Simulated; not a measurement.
Ideal-gas functions of `FCS[SiH3]` at 298.15 K and 1 bar, from a frequency run at PBE0-D4/def2-TZVP.

Molar mass 96.2 g/mol, point group C1 (symmetry number 1), electronic degeneracy 1, moments of inertia 70.434, 182.19, 229.497 u Å². Harmonic wavenumbers (cm⁻¹, unscaled): 70, 107, 189, 381, 506, 617, 629, 744, 905, 929, 953, 965, 1060, 1257, 1351, 1479, 2219, 2242, 2251, 3071, 3137.

Use S(trans) = R[1.5 ln M + 2.5 ln T − 1.1517]; rotational temperatures θ = 24.2544 K / I; S(rot) = R[ln(√π/σ · √(T³/θAθBθC)) + 1.5]; for each mode x = 1.438777 ν̃/T, S = R[x/(eˣ − 1) − ln(1 − e⁻ˣ)] and H = RT x/(eˣ − 1); 1 cm⁻¹ = 0.0119627 kJ/mol; R = 8.31446 J/(mol·K).

Q: By hand: the entropy, in J/(mol·K).

A: Translation 165.8. Rotation: θ = 0.3444, 0.1331, 0.1057 K, giving 110.4. Vibration, mode by mode: 17.38, 13.90, 9.36, 4.33, 2.69, 1.76, 1.68, 1.08, 0.57, 0.52, 0.47, 0.45, 0.31, 0.14, 0.09, 0.05, 0.00, 0.00, 0.00, 0.00, 0.00, in all 54.8. Electronic 0.0. Sum 331.0 J/(mol·K).

Q: By hand: H − E and G − E in kJ/mol, counted from the electronic energy.

A: Zero-point energy ½ × 25062 × 0.0119627 = 149.9; thermal vibration 8.6; translation, rotation and pV give 4 RT = 9.9. H − E = 168.4 kJ/mol, and G − E = 168.4 − 298.15 × 331.0/1000 = 69.7 kJ/mol.

Vibration gives 17 % of the entropy, 31.3 J/(mol·K) of it from the modes under 150 cm⁻¹: soft modes count most, and the harmonic formula is weakest for them. The sum counts one conformer and one mirror image; others add a mixing term.

Wall times of runs on this molecule (9 atoms): PBE0-D4/def2-TZVP relaxation, 44 s; PBE0-D4/def2-TZVP vibrational analysis, 2.3 min. They ran on 2 threads of Arm Neoverse V1. The hosts were shared, and the program was a development build.
